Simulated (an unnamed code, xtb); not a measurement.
Species: CHS, net charge 0, doublet state. It need not be the lowest isomer of its formula. SMILES: [C]S

Atoms: S1, C2, H3. Bonds: S1-C2, S1-H3.

Optimised bond lengths (Å) and angles (degrees) at several levels: GFN-FF with xtb; GFN1-xTB with xtb; GFN2-xTB with xtb; SVWN5/def2-TZVP with the unnamed code; PBE/def2-TZVP with the unnamed code; PBE0/def2-TZVP with the unnamed code; wB97X-V/def2-TZVP with the unnamed code.

```json
[
 {"coordinate": "S1-C2", "GFN-FF": "[?]", "GFN1-xTB": "1.587", "GFN2-xTB": "1.614", "SVWN5/def2-TZVP": "1.622", "PBE/def2-TZVP": "1.646", "PBE0/def2-TZVP": "1.638", "wB97X-V/def2-TZVP": "1.637"},
 {"coordinate": "S1-H3", "GFN-FF": "[?]", "GFN1-xTB": "1.353", "GFN2-xTB": "1.379", "SVWN5/def2-TZVP": "1.405", "PBE/def2-TZVP": "1.397", "PBE0/def2-TZVP": "1.374", "wB97X-V/def2-TZVP": "1.366"},
 {"coordinate": "C2-S1-H3", "GFN-FF": "[?]", "GFN1-xTB": "105.6", "GFN2-xTB": "102.8", "SVWN5/def2-TZVP": "105.5", "PBE/def2-TZVP": "104.8", "PBE0/def2-TZVP": "103.4", "wB97X-V/def2-TZVP": "102.8"}
]
```

Question: What belongs in the gaps?

Answer: 
- S1-C2, GFN-FF: 1.561
- S1-H3, GFN-FF: 1.350
- C2-S1-H3, GFN-FF: 92.4
